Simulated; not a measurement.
Cost and result up the ladder for Rh2(CO)8 bridged (Rh₂C₈O₈) (18 atoms). The state is a singlet with charge 0. Geometry: PBE-D4/def2-SVP.

Cartesian coordinates in Å:
```
C -0.852 1.701 -2.051
C -0.537 2.677 0.602
C 2.060 1.883 -0.942
C 0.530 -0.642 -1.311
C -1.411 -1.153 2.122
C 1.025 -2.629 0.845
C -1.734 -2.129 -0.530
C 0.842 0.310 1.268
O -1.480 1.984 -2.977
O -0.981 3.532 1.235
O 3.079 2.339 -1.233
O 0.909 -1.127 -2.315
O -2.043 -1.131 3.087
O 1.740 -3.503 1.081
O -2.556 -2.679 -1.123
O 1.460 0.554 2.240
Rh 0.263 1.270 -0.501
Rh -0.316 -1.257 0.502
```

The program on 2 threads of AMD EPYC 7R13 on a shared host and a share (18 GiB) of an NVIDIA H100 80GB HBM3. Times are rough, and most runs start from the orbitals of an earlier one. No level here is sound enough to serve as a yardstick. Binding counts from free atoms at the same level (C triplet, O triplet, Rh quartet; other spins of the atoms weren't run), without zero-point energy or a counterpoise term.

In the def2 sets Rh takes a core potential; there is no spin–orbit coupling. Single mean-field runs in def2-TZVP are fitted with def2-universal-jkfit. No other spin state of charge 0 was run.

Run but left out: HF/STO-3G (restricted singlet, unstable in another Hartree–Fock run and untested here); MP2/def2-TZVP, CCSD(T)/def2-SVP (restricted singlet, unstable towards broken spin symmetry).

```csv
level,functions,binding energy per atom (eV),remarks
BLYP-D4/def2-TZVP,576,5.93,restricted SCF unstable in HF
r2SCAN-D4/def2-TZVP,576,5.86,restricted SCF unstable in HF
PBE0-D4/def2-TZVP,576,5.75,restricted SCF unstable in HF
PBE-D4/def2-TZVP (with forces),576,6.19,restricted SCF unstable in HF
PBE-D4/def2-SVP,286,6.29,restricted SCF unstable in HF
PBE0-D4/def2-SVP,286,5.83,restricted SCF unstable in HF
```

Q: Estimate how long each takes.

A: PBE0-D4/def2-SVP 13 s; PBE-D4/def2-SVP 13 s; r2SCAN-D4/def2-TZVP 15 s; PBE-D4/def2-TZVP (with forces) 16 s; BLYP-D4/def2-TZVP 17 s; PBE0-D4/def2-TZVP 19 s. On shared hardware such times vary by a factor of up to 3.
